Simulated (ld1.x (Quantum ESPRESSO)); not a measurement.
# Lr: TM pseudisation with LDA (PZ), scalar-relativistic reference atom.

ld1.x (Quantum ESPRESSO) 7.5 was run on this input:

```
&input
   title='Lr', zed=103., rel=1, dft='PZ', iswitch=3,
   config='[Rn] 5f14 6d0 7s1.5 7p1.5',
   nld=4, rlderiv=2.55, eminld=-8.0, emaxld=5.0, deld=0.04
 /
 &inputp
   pseudotype=2, tm=.true., lloc=3,
   nlcc=.false.,
   file_pseudopw='Lr.UPF', file_wfcaegen='ae.wfc', file_wfcncgen='nc.wfc', file_beta='beta', file_chi='chi'
 /
4
6S  1  0   2.00   0.00  1.25  1.25  0.0
6P  2  1   6.00   0.00  1.40  1.40  0.0
6D  3  2   0.00   0.00  2.35  2.35  0.0
5F  4  3  14.00   0.00  1.00  1.00  0.0
 &test
   configts(1)='5f14 6s2 6p6 6d0 7s1.5 7p1.5'
 /
```

Command:

```bash
ld1.x < Lr.in > Lr.out
```

Output (shortened: banner, matrices, multipoles, cross overlaps and the repeated all-electron block are left out):

```
[... start of the log left out ...]
     --------------------- Generating NC pseudopotential ---------------------

      Generating local pot.: lloc=3, matching radius rcloc =   1.0000

      Wfc   6S  rcut= 1.240  Using Troullier-Martins method

      Wfc   6P  rcut= 1.405  Using Troullier-Martins method

      Wfc   6D  rcut= 2.376  Using Troullier-Martins method

       Warning: n=2, l=0 expected 1 nodes, found 2
       Setting wfc to zero for this iteration
       (This warning will only be printed once per wavefunction)

     ------------------- End of pseudopotential generation -------------------

     Computing logarithmic derivative in   2.54477

       Warning: n=3, l=1 expected 1 nodes, found 2
       Setting wfc to zero for this iteration
       (This warning will only be printed once per wavefunction)

       Warning: n=2, l=1 expected 0 nodes, found 2
       Setting wfc to zero for this iteration
       (This warning will only be printed once per wavefunction)

       Warning: n=4, l=3 expected 0 nodes, found 1
       Setting wfc to zero for this iteration
       (This warning will only be printed once per wavefunction)

 %%%%%%%%%%%%%%%%%%%%%%%%%%%%%%%%%%%%%%%%%%%%%%%%%%%%%%%%%%%%%%%%%%%%%%%%%%%%%%
     Error in routine run_pseudo (1):
     Errors in PS-KS equation
 %%%%%%%%%%%%%%%%%%%%%%%%%%%%%%%%%%%%%%%%%%%%%%%%%%%%%%%%%%%%%%%%%%%%%%%%%%%%%%

     stopping ...
```

The run stopped because the pseudo-atom solver did not find the valence states with the expected number of nodes, which is the usual sign of a ghost state.

The run took about 0.94 s on one core of a shared server CPU.
